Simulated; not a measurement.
Values are calculated unless marked as measured or tabulated.
The germanium ion Ge3+, configuration [Ar] 3d10 4s1 (the NIST ground configuration).

Code: a radial shooting solver on a logarithmic mesh with Libxc functionals. Model: scalar-relativistic Kohn-Sham, PBE, spin-polarised, spherical densities, finite nucleus; open shells are filled with parallel spins first; Fermi nuclear charge, rms radius 4.0742 fm.

Energy parts (hartree):
total: -2096.71473
kinetic: 2134.74687
electron-nucleus: -5017.26801
Hartree: 864.49654
exchange-correlation: -78.69013

Orbitals (lengths in bohr, moments of r in powers of bohr; r(90%) holds 90 % of the orbital's charge):
orbital	occ.	eigenvalue (hartree)	r(90%)
1s up	1	-404.0836	0.0840
1s down	1	-404.0805	0.0840
2s up	1	-51.66270	0.325
2s down	1	-51.66146	0.325
2p up	3	-45.30493	0.300
2p down	3	-45.30337	0.300
3s up	1	-7.44283	0.934
3s down	1	-7.43835	0.933
3p up	3	-5.49999	0.995
3p down	3	-5.49436	0.992
3d up	5	-2.32285	1.23
3d down	5	-2.31229	1.22
4s up	1	-1.51286	2.70
4s down	0	-1.45463	2.69
4p up	0	-1.12934	3.16
4p down	0	-1.06874	3.14
4d up	0	-0.63283	4.51

The highest occupied level is 4s up at -41.167 eV. Summed over all electrons, <r^2> = 14.71 bohr^2, which gives a Langevin (diamagnetic) susceptibility term of -11.7 x 10^-6 cm^3/mol. The density falls to 0.001 e/bohr^3 at r = 3.04 bohr. The spin density at the nucleus is 24.52 e/bohr^3 (1s 0.15, 2s 0.09, 3s -0.18, 4s 24.45). Spin moment in Bohr magnetons: 1. The electron density at the nucleus is 3.208e+04 e/bohr^3 (large components only).

The run behind this took 2.8 s (wall time) on one thread (processor not recorded).
